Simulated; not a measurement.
A set of 12 reactions (group exchange), with CCSD(T)/CBS values in kJ/mol:

```json
{"reaction": "`[BH2][AlH][CH2]OC` + `[SiH3][SnH3]` → `[BH2][SnH2][SiH3]` + `CO[CH2][AlH2]`", "ΔE": "-31.3"}
{"reaction": "`[CH3][AlH][Te][SiH3]` + `CC=O` → `CC(=O)[Te][SiH3]` + `[CH3][AlH2]`", "ΔE": "140.6"}
{"reaction": "`O=C[SiH2][SiH3]` + `[GeH3][SiH2][GeH2][GeH3]` → `[SiH3][SiH2][GeH2][GeH2][SiH2][GeH3]` + `C=O`", "ΔE": "-55.1"}
{"reaction": "`[BH2][AlH][CH2]OC` + `C=CS` → `BC(=C)S` + `CO[CH2][AlH2]`", "ΔE": "-67.3"}
{"reaction": "`BB(C)OC` + `CC1CC1` → `BC1(C)CC1` + `CBOC`", "ΔE": "-58.3"}
{"reaction": "`CB(N)CCl` + `O[SiH2][SiH3]` → `O[SiH2][SiH2]CCl` + `CBN`", "ΔE": "12.6"}
{"reaction": "`[CH3][Al]1[SiH2][SiH2]1` + `Cl[CH2][AlH][Cl]` → `[Cl][AlH][Al]1[SiH2][SiH2]1` + `CCCl`", "ΔE": "17.2"}
{"reaction": "`NC[O][GeH3]` + `Cl[SiH2]Cl` → `NC[SiH](Cl)Cl` + `[OH][GeH3]`", "ΔE": "-53.7"}
{"reaction": "`I[SiH]1CO1` + `O[SiH3]` → `O[SiH2][SiH]1CO1` + HI", "ΔE": "94.1"}
{"reaction": "`N=[C](Cl)[GeH3]` + `CC1C=C1F` → `FC1=C[CH]1[GeH3]` + `CC(=N)Cl`", "ΔE": "-20.2"}
{"reaction": "`CC[Se]C` + `C[O][Hf]([F])([Cl])[S]C` → `C[O][Hf]([F])([Cl])[Se]C` + `CCSC`", "ΔE": "-5.2"}
{"reaction": "`OC[SiH](F)S` + `NC=C(F)F` → `OC[SiH](F)F` + `N/C=C(/F)S`", "ΔE": "-118.7"}
```

Gas-phase electronic energies from the program, PBE0-D4/def2-TZVP geometries. CCSD(T)/CBS is the MP2 limit (def2-TZVPP, def2-QZVPP) plus CCSD(T) − MP2 in def2-TZVPP, frozen cores. This one scheme is used for every species. DFT in def2-TZVPP. B3LYP here is the variant with VWN-RPA as its local correlation; programs differ in this. Elements past krypton have def2 core potentials. For Ge, Hf, I, Se, Sn, Te outer-core shells are correlated without core-valence functions, which leaves a few kJ/mol of doubt a bond. Scalar relativity is left out up to krypton. Each species was taken in one conformer, which may not be the lowest. Close contacts that the SMILES don't draw, and that count in the energies: Al···Cl 2.46 Å in `Cl[CH2][AlH][Cl]`.

**Question.** Give the mean, mean absolute and largest difference (level minus CCSD(T)/CBS, kJ/mol) for: PBE-D4, PBE0-D4, B3LYP-D4, B2PLYP, r2SCAN, PBE0, B3LYP, HF/def2-TZVPP, SCS-MP2/def2-TZVPP, CCSD/def2-TZVPP, CCSD(T)/def2-TZVPP, SCS-MP2/def2-QZVPP, HF/CBS(def2), MP2/CBS(def2). (Estimate.)

**Answer.** The calculation gave: 
| level | mean | mean absolute | largest |
| --- | --- | --- | --- |
| PBE-D4 | 3.4 | 10.8 | 31.8 |
| PBE0-D4 | 2.5 | 6.9 | 19.3 |
| B3LYP-D4 | 0.5 | 4.2 | -12.2 |
| B2PLYP | 1.1 | 3.0 | 13.3 |
| r2SCAN | 4.4 | 8.0 | 22.1 |
| PBE0 | 3.7 | 7.5 | 16.7 |
| B3LYP | 2.5 | 5.7 | 22.8 |
| HF/def2-TZVPP | 0.9 | 14.4 | -32.3 |
| SCS-MP2/def2-TZVPP | -0.8 | 4.0 | -13.2 |
| CCSD/def2-TZVPP | 1.0 | 3.8 | 6.3 |
| CCSD(T)/def2-TZVPP | 0.8 | 2.5 | -7.4 |
| SCS-MP2/def2-QZVPP | -1.1 | 4.8 | -13.7 |
| HF/CBS(def2) | 0.8 | 14.4 | -32.9 |
| MP2/CBS(def2) | -1.9 | 6.3 | 14.3 |

The largest T1 diagnostic in the set is 0.016, for `O=C[SiH2][SiH3]` (customary mark 0.02).

CCSD(T)/CBS is a level of theory with its own doubt, and the functionals carry their triple-zeta basis error, so these figures describe this set and don't rank the functionals.

Wall times of runs on species here (2 to 20 atoms): PBE-D4/def2-TZVPP single point (46 runs), 0.4 to 7 s each on 2 to 6 threads, plus one NVIDIA H100 GPU for 4 of the runs; PBE0-D4/def2-TZVPP single point (46 runs), 0.35 to 7.5 s each on 2 to 6 threads, plus one NVIDIA H100 GPU for 4 of the runs; MP2/def2-QZVPP single point (40 runs), 4.3 to 42 s each on 2 to 6 threads, plus one NVIDIA H100 GPU for 4 of the runs; PBE0-D4/def2-TZVP relaxation (46 runs), 2 s to 3.2 min each on 2 to 6 threads, plus one NVIDIA H100 GPU for 4 of the runs; CCSD(T)/def2-TZVPP single point (46 runs), 0.8 s to 8 min each on 2 to 6 threads, plus one NVIDIA H100 GPU for 5 of the runs; PBE0-D4/def2-TZVP vibrational analysis (34 runs), 3.6 s to 5.2 min each on 2 to 4 threads, plus one NVIDIA H100 GPU for 2 of the runs. They ran on various AMD EPYC, Arm Neoverse and Intel Xeon processors (where recorded). Some hosts and some GPUs were shared, so the times are rough. The program was a development build.
